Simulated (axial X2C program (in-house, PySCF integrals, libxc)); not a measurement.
SBkS(+3): the levels of the configuration f(δφ)4 f(π)0

Computed with an axial X2C code built on PySCF integrals: two-component X2C with atomic mean-field Coulomb and Gaunt terms, basis S dyall-v2z, Bk dyall-v2z (cores contracted in-house). Orbitals come from Hartree–Fock averaged over the configuration Bk f(δφ)4 f(π)0; CI then distributes these electrons over the f(δφ), f(π) shells of Bk.

S–Bk–S held linear, both bonds 3.001 Å (near the minimum of the configuration average).

Active spinors (ω > 0):

| shell | ω | ε (eV) | character |
| --- | --- | --- | --- |
| f(δφ) | 5/2 | -25.35 | 100% Bk f |
| f(δφ) | 7/2 | -23.47 | 100% Bk f |
| f(δφ) | 5/2 | -22.74 | 100% Bk f |
| f(δφ) | 3/2 | -22.38 | 100% Bk f |
| f(π) | 1/2 | -12.88 | 93% Bk f |
| f(π) | 3/2 | -4.64 | 80% Bk f, 14% S p |

Lowest levels of this model:

```tsv
Ω	energy (cm⁻¹)	g∥	configuration
0	0	0.00	99% f(δφ)4
1	608	2.99	99% f(δφ)4
5	2757	12.04	100% f(δφ)4
6	2765	13.67	100% f(δφ)4
2	3093	5.85	95% f(δφ)4
4	6249	8.99	96% f(δφ)4
0	7105	0.00	97% f(δφ)4
1	10495	2.58	86% f(δφ)4 + 13% f(δφ)3 f(π)1
5	14349	11.72	100% f(δφ)4
10	15612	21.16	100% f(δφ)4
3	15625	7.64	100% f(δφ)3 f(π)1
4	16500	10.00	95% f(δφ)3 f(π)1
2	17246	4.70	82% f(δφ)3 f(π)1 + 18% f(δφ)4
5	17486	9.97	100% f(δφ)4
0	17843	0.00	95% f(δφ)4
0	17961	0.00	100% f(δφ)4
1	18295	3.02	97% f(δφ)4
4	19128	7.67	94% f(δφ)4 + 6% f(δφ)3 f(π)1
6	19249	12.31	98% f(δφ)4
0	19377	0.00	96% f(δφ)4
3	19586	7.07	97% f(δφ)3 f(π)1
2	20134	5.31	78% f(δφ)4 + 22% f(δφ)3 f(π)1
1	21212	1.50	89% f(δφ)4 + 11% f(δφ)3 f(π)1
7	21823	14.81	94% f(δφ)4 + 6% f(δφ)3 f(π)1
3	23090	5.23	91% f(δφ)4 + 9% f(δφ)3 f(π)1
1	23761	2.09	77% f(δφ)3 f(π)1 + 23% f(δφ)4
2	26485	3.52	94% f(δφ)4 + 6% f(δφ)3 f(π)1
0	26797	0.00	83% f(δφ)4 + 16% f(δφ)3 f(π)1
```

g∥ is the magnitude of 2⟨Lz + ge Sz⟩ for the +Ω component.

This point took 2.1 s on 1 thread of Arm Neoverse V2, on a shared host.

Dynamic correlation is missing, so gaps between terms are too wide and other configurations may lie lower; the lowest level listed is that of this model, not necessarily the ground state. At most 6 roots were kept for each Ω > 0 (twice that for Ω = 0) within 3.5 eV of the lowest, so higher up levels can be missing between those listed; levels with Ω > 0 are doubly degenerate and listed once, Ω = 0 levels singly. States that fill the shells left empty in the average are placed too high. The molecule was held linear; bending was not examined.
